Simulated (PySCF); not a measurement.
Static response to an electric field

Species: C5H11NO.
Geometry (PBE0-D3(BJ)/def2-SVP, Å), atoms numbered from 1 in this order:
```
atom  x, y, z in Å
C1     1.7340    0.7044    1.0114
N2     0.4540    0.2002    0.5948
C3     0.5495   -1.0523   -0.1219
C4    -0.8374   -1.5607   -0.4709
O5    -1.5583   -0.6131   -1.2121
C6    -1.6754    0.5942   -0.5082
C7    -0.3134    1.1664   -0.1596
H8     2.4048    0.9587    0.1588
H9     2.2511   -0.0439    1.6322
H10    1.6036    1.6140    1.6183
H11    1.0667   -1.7947    0.5084
H12    1.1418   -0.9445   -1.0613
H13   -1.3774   -1.8071    0.4664
H14   -0.7717   -2.4720   -1.0834
H15   -2.2348    1.2917   -1.1488
H16   -2.2520    0.4395    0.4269
H17   -0.4411    2.0812    0.4428
H18    0.2073    1.4601   -1.1017
```

Level: CAM-B3LYP/def2-SVPD (PySCF), static field, nuclei fixed, core orbitals frozen in the response. The polarisability tensor in these axes (au):

```
x   75.64  0.23  3.78
y    0.23 75.33  1.33
z    3.78  1.33 67.01
```

Problem. Give the principal values, the mean and the anisotropy Δα = √{½[(α1 − α2)² + (α2 − α3)² + (α1 − α3)²]}.

Solution. Principal values 65.45, 75.21 and 77.31 au; mean 72.66 au = 10.77 Å³ = 11.98 × 10⁻⁴⁰ C²·m²/J; Δα = 10.96 au (15 % of the mean).

Problem. What is the dipole moment, and where does it point?

Solution. (1.03, 0.41, 0.83) D, 1.38 D in size, pointing from the negative to the positive side. Measured along this direction, the outermost atoms are O5, H15 and H14 at the negative end and H10 and H9 at the positive end.

Problem. How large is μ²/3kT at 350 K beside α?

Solution. In Gaussian units μ²/3kT = 13.23 Å³ against 10.77 Å³, a ratio of 1.23; the Debye molar polarisation (4π/3)N_A(α + μ²/3kT) is 60.5 cm³/mol, leaving out the vibrational part.

Problem. Sum over states: ᾱ = Σ f/ω², ω in Eh. What share falls to these 10 lowest TDDFT singlets (eV, f)? 6.24, 0.0202; 6.93, 0.0075; 6.95, 0.0613; 7.30, 0.1024; 7.50, 0.0120; 7.84, 0.0099; 8.00, 0.0186; 8.03, 0.0149; 8.10, 0.0334; 8.11, 0.0625.

Solution. They add up to 4.61 au, 6.3 % of the 72.66 au; the largest single term is 1.42 au, from the state at 7.30 eV. Terms in order: 0.38, 0.12, 0.94, 1.42, 0.16, 0.12, 0.21, 0.17, 0.38, 0.70 au. Higher excitations give the rest. The strengths listed sum to 0.343.

Problem. What would n − 1 = 2πNα be for an ideal gas of these molecules at 500 K and 1 atm, electronic part alone?

Solution. N = p/kT = 1.4678 × 10¹⁹ cm⁻³, so n − 1 = 2π × N × 10.77 × 10⁻²⁴ cm³ = 993 × 10⁻⁶ at long wavelengths, for an ideal gas.

The structure is a single PBE0-D3(BJ)/def2-SVP conformer in the gas phase; no vibrational or solvent corrections.

Timing: the TDDFT CAM-B3LYP/def2-SVPD run behind this (18 atoms in its input) took 2.4 min of wall time on one thread of Arm Neoverse V2, with a peak memory of 1.3 GiB. The host was shared with other jobs, which can slow a run.
